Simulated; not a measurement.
Input:
A basis named .json is the Basis Set Exchange file of that set.

Input:
```yaml
crystal:
  periodic: [false, false, false]
  atoms:
    - {symbol: W, position_ang: [-0.00000000, -0.00000000, -0.78549524]}
    - {symbol: Br, position_ang: [0.00000000, 0.00000000, 1.66076136]}
basis:
  gaussian:
    orbitals: def2-TZVPPD.json
    fitting: {mean_field: def2-universal-jkfit, correlation: def2-TZVPPD-RIFIT.json}
total_charge: 1
magnetization: {spin_polarized: true, initial_magnetization: 4}
correlation: {method: mp2, electrons: outside_noble_gas}
```

Task: What final total energy does it print?

Result: -2638.80250 Eh (RI-MP2/def2-TZVPPD). The basis has 116 functions.
